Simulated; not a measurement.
Results of a calculation; reference values are marked as such.
Mn3+, 22 electrons, occupied as [Ne] 3s2 3p5.75 3d4 4p0.25 (fractional occupations, a model configuration). Level of theory: non-relativistic Kohn-Sham, PBE, spin-unpolarised, spherical densities, point nucleus (a radial shooting solver on a logarithmic mesh with Libxc functionals).

Unscreened Slater integrals over Kohn-Sham orbitals (eV). Empty in this configuration: 4s.

integral     value
F0(4p,4p)   9.2054
F2(4p,4p)   4.9242
F0(4p,3d)   11.675
F2(4p,3d)   2.9718
G1(4p,3d)   1.1898
G3(4p,3d)   1.0617
F0(4p,3p)   11.857
F2(4p,3p)   2.6110
G0(4p,3p)  0.69128
G2(4p,3p)  0.81160
F0(4p,3s)   11.905
G1(4p,3s)  0.80094
F0(4p,4s)   9.7569
G1(4p,4s)   6.5675
F0(3d,3d)   24.476
F2(3d,3d)   11.518
F4(3d,3d)   7.2048
F0(3d,3p)   25.902
F2(3d,3p)   12.400
G1(3d,3p)   15.342
G3(3d,3p)   9.3558
F0(3d,3s)   26.405
G2(3d,3s)   11.697
F0(3d,4s)   13.011
G2(3d,4s)   1.5835
F0(3p,3p)   27.691
F2(3p,3p)   13.919
F0(3p,3s)   28.247
G1(3p,3s)   18.771
F0(3p,4s)   13.246
G1(3p,4s)   1.0128
F0(3s,3s)   28.855
F0(3s,4s)   13.308
G0(3s,4s)  0.73304
F0(4s,4s)   10.456

Derived for the open shells (J is the average intra-shell exchange parameter used in DFT+U). 3p: J = F2/5 = 2.784 eV. 3d: Racah B = F2/49 - 5 F4/441 = 0.1534 eV, C = 35 F4/441 = 0.5718 eV, C/B = 3.73, F4/F2 = 0.626, J = (F2 + F4)/14 = 1.337 eV. 4p: J = F2/5 = 0.9848 eV.

Cost: the calculation behind this took 0.07 s on one thread (processor not recorded).
